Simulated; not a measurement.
Te XXXII, 21 electrons, occupied as [Ar] 3d3.

All-electron calculation, non-relativistic Kohn-Sham, LDA (Slater exchange, Perdew-Wang correlation), spin-unpolarised, spherical densities, point nucleus; relativity is left out, which matters for an element this heavy. Program: a radial shooting solver on a logarithmic mesh with Libxc functionals.

Energy parts (hartree):
total: -5943.28361
kinetic: 5941.41063
electron-nucleus: -12910.94061
Hartree: 1141.82677
exchange-correlation: -115.58041

Orbitals (lengths in bohr, moments of r in powers of bohr; r(max) is where P^2 peaks):
orbital	occ.	eigenvalue (hartree)	<r^2>	r(max)	<r^4>
1s	2	-1169.556	0.001145	0.01938	3.315e-06
2s	2	-219.4965	0.01837	0.1068	0.0005674
2p	6	-209.7136	0.01378	0.08348	0.0003678
3s	2	-77.88145	0.1110	0.2925	0.01808
3p	6	-74.06382	0.1034	0.2771	0.01630
3d	3	-67.60874	0.08077	0.2201	0.01103

The highest occupied level is 3d at -1839.7 eV. The electron density at the nucleus is 9.899e+04 e/bohr^3. Virial ratio -V/T = 2.00032. For comparison, the ionisation energy in NIST's Atomic Spectra Database is 1889 eV (theoretical). In exact Kohn-Sham theory the highest level is minus the ionisation energy, but local and semilocal functionals leave it too shallow, through self-interaction and a potential that decays too fast; potentials with the right tail come closer.

Beside tabulated values, note that spin-unpolarised runs miss the spin-polarisation part of the exchange energy of open shells.

Cost: the calculation behind this needed 0.06 s of wall time on one thread (processor not recorded).
